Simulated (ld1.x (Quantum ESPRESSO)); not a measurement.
## Building the TM semilocal potential for Pa (PBE, scalar-relativistic).

ld1.x (Quantum ESPRESSO) 7.5 was run on this input:

```
&input
   title='Pa', zed=91., rel=1, dft='PBE', iswitch=3,
   config='[Rn] 5f2 6d1 7s1.5 7p0',
   nld=4, rlderiv=3.35, eminld=-6.0, emaxld=5.0, deld=0.02
 /
 &inputp
   pseudotype=1, tm=.true., lloc=2,
   nlcc=.true., new_core_ps=.true.,
   file_pseudopw='Pa.pp', file_wfcaegen='ae.wfc', file_wfcncgen='nc.wfc'
 /
4
6S  1  0   2.00   0.00  1.80  1.80  0.0
6P  2  1   6.00   0.00  0.90  0.90  0.0
5F  4  3   2.00   0.00  1.60  1.60  0.0
6D  3  2   1.00   0.00  3.10  3.10  0.0
 &test
   configts(1)='5f2 6s2 6p6 6d1 7s1.5 7p0'
 /
```

Command:

```bash
ld1.x < Pa.in > Pa.out
```

Output (shortened: banner, matrices, multipoles, cross overlaps and the repeated all-electron block are left out):

```
Program LD1 v.7.5
     --------------------------- All-electron run ----------------------------

     Pa
     scalar relativistic calculation

     atomic number is 91.00
     dft =PBE   lsd =0 sic =0 latt =0  beta=0.20 tr2=1.0E-14
     Exchange-correlation= PBE
                           (   1   4   3   4   0   0   0)
     mesh =1291 r(mesh) = 100.90107 a.u. xmin = -7.00 dx = 0.01250
     1 Ry =  13.60569312 eV, c = 137.03599908

     n l     nl                  e(Ry)          e(Ha)          e(eV)
     1 0     1S 1( 2.00)     -8309.5776     -4154.7888   -113057.5629
     2 0     2S 1( 2.00)     -1547.3172      -773.6586    -21052.3229
     2 1     2P 1( 6.00)     -1289.4244      -644.7122    -17543.5121
     3 0     3S 1( 2.00)      -389.3019      -194.6510     -5296.7227
     3 1     3P 1( 6.00)      -317.5473      -158.7736     -4320.4508
     4 0     4S 1( 2.00)       -98.6080       -49.3040     -1341.6296
     4 1     4P 1( 6.00)       -75.1715       -37.5857     -1022.7601
     3 2     3D 1(10.00)      -254.4628      -127.2314     -3462.1425
     5 0     5S 1( 2.00)       -21.8648       -10.9324      -297.4852
     5 1     5P 1( 6.00)       -14.6816        -7.3408      -199.7536
     4 2     4D 1(10.00)       -51.2920       -25.6460      -697.8638
     6 0     6S 1( 2.00)        -3.5664        -1.7832       -48.5230
     5 2     5D 1(10.00)        -7.0517        -3.5259       -95.9434
     4 3     4F 1(14.00)       -25.8505       -12.9252      -351.7138
     6 1     6P 1( 6.00)        -1.8559        -0.9280       -25.2512
     5 3     5F 1( 2.00)        -0.3804        -0.1902        -5.1756
     6 2     6D 1( 1.00)        -0.3663        -0.1832        -4.9843
     7 0     7S 1( 1.50)        -0.4827        -0.2413        -6.5672
     7 1     7P 1( 0.00)        -0.2310        -0.1155        -3.1427

     final scf error:  5.7E-15 reached in  30 iterations

     Etot =  -54411.636066 Ry,  -27205.818033 Ha, -740308.022635 eV

     Ekin =   63786.789869 Ry,   31893.394935 Ha,  867863.488262 eV
     Encl = -137546.565653 Ry,  -68773.282826 Ha,-1871416.362395 eV
     Eh   =   20273.353490 Ry,   10136.676745 Ha,  275833.026153 eV
     Exc  =    -925.213772 Ry,    -462.606886 Ha,  -12588.174655 eV

     normalization and overlap integrals

     s(1S/1S) =  1.000000  <r> =   0.0139  <r2> =    0.0003  r(max) =   0.0082
     s(2S/2S) =  1.000000  <r> =   0.0582  <r2> =    0.0040  r(max) =   0.0492
     s(2P/2P) =  1.000000  <r> =   0.0541  <r2> =    0.0036  r(max) =   0.0419
     s(3S/3S) =  1.000000  <r> =   0.1502  <r2> =    0.0258  r(max) =   0.1390
     s(3P/3P) =  1.000000  <r> =   0.1543  <r2> =    0.0276  r(max) =   0.1407
     s(4S/4S) =  1.000000  <r> =   0.3258  <r2> =    0.1197  r(max) =   0.3093
     s(4P/4P) =  1.000000  <r> =   0.3506  <r2> =    0.1395  r(max) =   0.3293
     s(3D/3D) =  1.000000  <r> =   0.1403  <r2> =    0.0230  r(max) =   0.1152
     s(5S/5S) =  1.000000  <r> =   0.6819  <r2> =    0.5194  r(max) =   0.6467
     s(5P/5P) =  1.000000  <r> =   0.7680  <r2> =    0.6617  r(max) =   0.7147
     s(4D/4D) =  1.000000  <r> =   0.3642  <r2> =    0.1526  r(max) =   0.3334
     s(6S/6S) =  1.000000  <r> =   1.5092  <r2> =    2.5436  r(max) =   1.3863
     s(5D/5D) =  1.000000  <r> =   0.9067  <r2> =    0.9337  r(max) =   0.8201
     s(4F/4F) =  1.000000  <r> =   0.3622  <r2> =    0.1539  r(max) =   0.2906
     s(6P/6P) =  1.000000  <r> =   1.8621  <r2> =    3.9021  r(max) =   1.6514
     s(5F/5F) =  1.000000  <r> =   1.5954  <r2> =    3.2464  r(max) =   1.1070
     s(6D/6D) =  1.000000  <r> =   3.1543  <r2> =   11.7098  r(max) =   2.4330
     s(7S/7S) =  1.000000  <r> =   3.9719  <r2> =   17.7227  r(max) =   3.4961
     s(7P/7P) =  1.000000  <r> =   5.5096  <r2> =   34.2401  r(max) =   4.7192

     ------------------------ End of All-electron run ------------------------

     --------------------- Generating NC pseudopotential ---------------------

      Generating local pot.: lloc=2, matching radius rcloc =   3.1000

      Computing core charge for nlcc:

       r > 1.19 : true rho core
      Core charge pseudized with two Bessel functions
      Integrated core pseudo-charge :  27.67

      Wfc   6S  rcut= 1.802  Using Troullier-Martins method

      Wfc   6P  rcut= 0.895  Using Troullier-Martins method

      Wfc   5F  rcut= 1.591  Using Troullier-Martins method

       Warning: n=2, l=1 expected 0 nodes, found *
       Setting wfc to zero for this iteration
       (This warning will only be printed once per wavefunction)

     ------------------- End of pseudopotential generation -------------------

     Computing logarithmic derivative in   3.34648
     Message from routine find_coeff:
     giving up minimization, the error is still 0.5710E+02

       Warning: n=2, l=0 expected 1 nodes, found 0
       Setting wfc to zero for this iteration
       (This warning will only be printed once per wavefunction)

       Warning: n=1, l=0 expected 0 nodes, found 1
       Setting wfc to zero for this iteration
       (This warning will only be printed once per wavefunction)

       Warning: n=4, l=3 expected 0 nodes, found 1
       Setting wfc to zero for this iteration
       (This warning will only be printed once per wavefunction)

       Warning: n=3, l=2 expected 0 nodes, found 1
     [... 1 repeated lines left out ...]
       (This warning will only be printed once per wavefunction)

     Message from routine run_pseudo:
     Warning: convergence not achieved

       Warning: n=3, l=1 expected 1 nodes, found *
     [... 1 repeated lines left out ...]
       (This warning will only be printed once per wavefunction)

     Computing logarithmic derivative in   3.34648
     Computing the partial wave expansion
     R is outside the sphere for l=    0 j= 0.00
     R is outside the sphere for l=    1 j= 0.00
       no projector for channel:   2
     R is outside the sphere for l=    3 j= 0.00

     ---------------------- Testing the pseudopotential ----------------------

     Pa
     scalar relativistic calculation

     atomic number is 91.00   valence charge is 13.00
     dft =PBE   lsd =0 sic =0 latt =0  beta=0.20 tr2=1.0E-14
     mesh =1291 r(mesh) = 100.90107 xmin = -7.00 dx = 0.01250

     n l     nl             e AE (Ry)        e PS (Ry)    De AE-PS (Ry)
     4 3     5F   1( 2.00)       -0.38040       -0.00000       -0.38040  !
     1 0     6S   1( 2.00)       -3.56638       -0.32097       -3.24540  !
     2 1     6P   1( 6.00)       -1.85593       -1.85593        0.00000
     3 2     6D   1( 1.00)       -0.36634       -0.00000       -0.36634  !
     2 0     7S   1( 1.50)       -0.48268       -0.25026       -0.23242  !
     3 1     7P   1( 0.00)       -0.23099       -0.23099        0.00000

     eps = 7.4E-10  iter =201

     Etot =  -54411.636066 Ry,  -27205.818033 Ha, -740308.022635 eV
     Etotps =          NaN Ry,            NaN Ha,            NaN eV

     Ekin =            NaN Ry,            NaN Ha,            NaN eV
     Encl =     -13.552188 Ry,      -6.776094 Ha,    -184.386913 eV
     Ehrt =       2.698568 Ry,       1.349284 Ha,      36.715886 eV
     Ecxc =     -73.250623 Ry,     -36.625311 Ha,    -996.625493 eV
     (Ecc =     -71.523224 Ry,     -35.761612 Ha,    -973.123033 eV)

     ---------------------- End of pseudopotential test ----------------------
```

The ghost test of this file was not conclusive. The potential misses its own reference levels by up to 44.2 eV, so it is not fit for use. ld1.x takes every shell without a wave as core, so the model core holds the 7s electrons as well and exchange and correlation see them twice. This cancels in the reference configuration, but the file is broken for other ones, and its errors say nothing about a proper core correction. The 6p radius (0.90 bohr) lies inside the outermost node of the all-electron wave (0.91 bohr), which a nodeless pseudo-wave cannot match soundly.

Generation and configuration tests took about 13 s on one core of a shared server CPU.
